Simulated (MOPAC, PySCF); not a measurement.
[Ti(CH3)4], neutral singlet in the gas phase. 

Cartesian coordinates (Å):
```xyz
17

Ti     0.0234     0.0178     0.1378
C     -1.8525     0.5969    -0.5191
H     -2.1948    -0.0796    -1.3341
H     -1.8152     1.6404    -0.9045
H     -2.5785     0.5464     0.3232
C      1.4835     1.0165    -0.9376
H      2.3970     0.3852    -1.0133
H      1.7427     1.9705    -0.4258
H      1.1127     1.2435    -1.9623
C      0.2175     0.4811     2.1471
H      1.2951     0.5552     2.4156
H     -0.2577    -0.3131     2.7654
H     -0.2785     1.4543     2.3612
C      0.2495    -2.0253    -0.1125
H     -0.7308    -2.5349     0.0223
H      0.9699    -2.4186     0.6394
H      0.6352    -2.2432    -1.1336
```
Charge 0, multiplicity 1.

All levels are single points at this geometry (BP86-D3(BJ)/def2-SVP); Pople sets use spherical d functions. Orbital energies aren't observables, and empty levels follow the basis.

```csv
level,HOMO (eV),LUMO (eV),gap (eV),dipole (D),"vertical IE, Delta-SCF (eV)"
B3LYP-D3(BJ)/def2-TZVP in PySCF,-7.28,-1.66,5.62,0.01,–
PBE-D3(BJ)/def2-TZVP in PySCF,-6.14,-2.67,3.47,0.01,–
TPSSh-D3(BJ)/def2-TZVP in PySCF,-6.78,-2.00,4.77,0.02,–
B3LYP/3-21G in PySCF,-7.07,-1.21,5.86,0.01,–
B3LYP/6-311+G** (LANL2DZ on Ti) in PySCF,-7.39,-1.81,5.58,0.01,–
B3LYP/6-31G* (LANL2DZ on Ti) in PySCF,-7.15,-1.55,5.60,0.01,9.11
B3LYP/LANL2DZ in PySCF,-7.23,-1.57,5.66,0.01,–
M06-2X/6-31G* (LANL2DZ on Ti) in PySCF,-8.69,-0.33,8.36,0.01,–
SVWN5/6-31G* (LANL2DZ on Ti) in PySCF,-6.03,-2.67,3.35,0.01,–
HF/6-31G* (LANL2DZ on Ti) in PySCF,-10.85,1.24,12.09,0.02,8.54
HF/STO-3G in PySCF,-9.41,7.22,16.62,0.03,–
PM6 in MOPAC,-8.43,-1.00,7.43,0.02,–
PM7 in MOPAC,-9.53,-1.03,8.49,0.01,–
```
